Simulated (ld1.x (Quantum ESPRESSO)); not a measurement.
# PBE PAW dataset for Zn, scalar-relativistic all-electron reference.

```
Element                 : zinc (Zn)
Generator               : ld1.x (Quantum ESPRESSO) 7.5
Type                    : PAW
Functional              : PBE
Relativity              : scalar-relativistic
Frozen core             : [Ar]
Valence charge          : 12
Reference configuration : 3d10 4s0 4p0 (charge +2)
Partial waves           : 4s (bound, empty): rcut 1.55, rcutus 2.00 bohr; 4s channel at 1.75 Ry: rcut 1.55, rcutus 2.00 bohr; 4p (bound, empty): rcut 1.55, rcutus 1.80 bohr; 4p channel at -0.4 Ry: rcut 1.55, rcutus 1.80 bohr; 3d (bound): rcut 1.20, rcutus 1.40 bohr; 3d channel at -1.4 Ry: rcut 1.20, rcutus 1.40 bohr; 4f channel at -0.1 Ry: rcut 1.35, rcutus 1.90 bohr; 4f channel at 0.5 Ry: rcut 1.35, rcutus 1.90 bohr
Local potential         : all-electron potential smoothed inside 1.75 bohr (lloc = -1)
Core correction         : Bessel-smoothed model core, default radius (core density twice the valence density)
Augmentation charge     : GAUSS, radius 1.30 bohr
```

All-electron outer shells of the reference configuration (PBE, scalar-relativistic, ld1.x):

```csv
shell,level (eV),outermost node (bohr),outermost maximum (bohr)
3p,-104.31,0.25,0.59
3d,-30.86,–,0.57
4s,-23.03,0.84,1.89
4p,-15.66,0.91,2.31
```

(1) Does the generator finish with these settings?

Answers

(1) No. ld1.x (Quantum ESPRESSO) 7.5 stopped with "compute_chi: n is too large": near the origin the numerical χ = (ε − T − V_loc)φ did not join its small-r series within 0.05 bohr.

The run behind this lasted 0.1 s of wall time on one thread (processor not recorded).
